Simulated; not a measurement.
Rf III, 102 electrons, occupied as [Rn] 5f14 7s2.

All-electron calculation, Dirac Kohn-Sham, HCTH/407, spin-unpolarised, spherical densities, finite nucleus; Fermi nuclear charge, rms radius 5.95 fm (estimated from 0.836 A^(1/3) + 0.57 fm). Program: a radial shooting solver on a logarithmic mesh with Libxc functionals.

Energy parts (hartree):
part                        energy
total                  -38730.3691
kinetic                 51361.5132
electron-nucleus      -103570.9203
Hartree                 14102.8065
exchange-correlation     -623.7685

Orbitals (lengths in bohr, moments of r in powers of bohr):
| orbital | occ. | eigenvalue (hartree) | <r^4> | <r> | small-component weight |
|---|---|---|---|---|---|
| 1s1/2 | 2 | -5773.378 | 9.906e-08 | 0.01125 | 1.71e-01 |
| 2s1/2 | 2 | -1133.899 | 0.00001250 | 0.04626 | 4.13e-02 |
| 2p1/2 | 2 | -1100.738 | 6.792e-06 | 0.03662 | 4.17e-02 |
| 2p3/2 | 4 | -836.5335 | 0.00001645 | 0.04863 | 3.32e-02 |
| 3s1/2 | 2 | -297.6842 | 0.0004450 | 0.1214 | 1.44e-02 |
| 3p1/2 | 2 | -281.9075 | 0.0003660 | 0.1130 | 1.45e-02 |
| 3p3/2 | 4 | -219.0910 | 0.0006937 | 0.1344 | 1.19e-02 |
| 3d3/2 | 4 | -194.2793 | 0.0004244 | 0.1150 | 1.18e-02 |
| 3d5/2 | 6 | -182.5904 | 0.0005038 | 0.1210 | 1.12e-02 |
| 4s1/2 | 2 | -81.65138 | 0.008529 | 0.2612 | 5.49e-03 |
| 4p1/2 | 2 | -74.15572 | 0.008372 | 0.2574 | 5.41e-03 |
| 4p3/2 | 4 | -56.78123 | 0.01465 | 0.2975 | 4.42e-03 |
| 4d3/2 | 4 | -44.98898 | 0.01432 | 0.2901 | 4.21e-03 |
| 4d5/2 | 6 | -41.97727 | 0.01653 | 0.3013 | 3.99e-03 |
| 4f5/2 | 6 | -26.41830 | 0.01459 | 0.2822 | 3.64e-03 |
| 4f7/2 | 8 | -25.56105 | 0.01561 | 0.2875 | 3.55e-03 |
| 5s1/2 | 2 | -19.87759 | 0.1333 | 0.5255 | 1.97e-03 |
| 5p1/2 | 2 | -16.68382 | 0.1506 | 0.5384 | 1.87e-03 |
| 5p3/2 | 4 | -12.01725 | 0.2677 | 0.6217 | 1.48e-03 |
| 5d3/2 | 4 | -7.34700 | 0.3925 | 0.6720 | 1.25e-03 |
| 5d5/2 | 6 | -6.66437 | 0.4623 | 0.6996 | 1.16e-03 |
| 6s1/2 | 2 | -3.53522 | 3.005 | 1.139 | 4.96e-04 |
| 6p1/2 | 2 | -2.53207 | 4.527 | 1.249 | 4.10e-04 |
| 6p3/2 | 4 | -1.75759 | 9.722 | 1.507 | 2.79e-04 |
| 5f5/2 | 6 | -1.42219 | 1.964 | 0.9180 | 7.02e-04 |
| 5f7/2 | 8 | -1.31044 | 2.260 | 0.9457 | 6.67e-04 |
| 7s1/2 | 2 | -0.74380 | 118.3 | 2.844 | 7.95e-05 |

The highest occupied level is 7s1/2 at -20.240 eV. The electron density at the nucleus is 1.717e+07 e/bohr^3. For comparison, the ionisation energy in NIST's Atomic Spectra Database is 23.84 eV (theoretical). In exact Kohn-Sham theory the highest level is minus the ionisation energy, but local and semilocal functionals leave it too shallow, through self-interaction and a potential that decays too fast; potentials with the right tail come closer. The density falls to 0.001 e/bohr^3 at r = 4.27 bohr.

Cost: the run behind this took 0.22 s of wall time on one thread (processor not recorded).
